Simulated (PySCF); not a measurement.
# Correlation energy of Pd⁺ (palladium, charge +1)

[Kr] 4d8 5s1, high-spin 4F determinant (an excited configuration). Computed with PySCF 2.14 in ANO-RCC-VTZP, with the spin-free X2C one-electron Hamiltonian (Gaussian nucleus). Frozen: [Ar] 3d10; 17 electrons correlated.

| level | correlation energy (mhartree) |
| --- | --- |
| CCSD | -525.99 |
| (T) | -13.10 |
| CCSD(T) | -539.09 |

Diagnostics: T1 = 0.0086, D1 = 0.0330, largest double amplitude 0.019.

Q: Is a single reference adequate?

A: Yes, within this model without spin-orbit coupling: T1 lies below 0.03 and no double amplitude reaches 0.07.
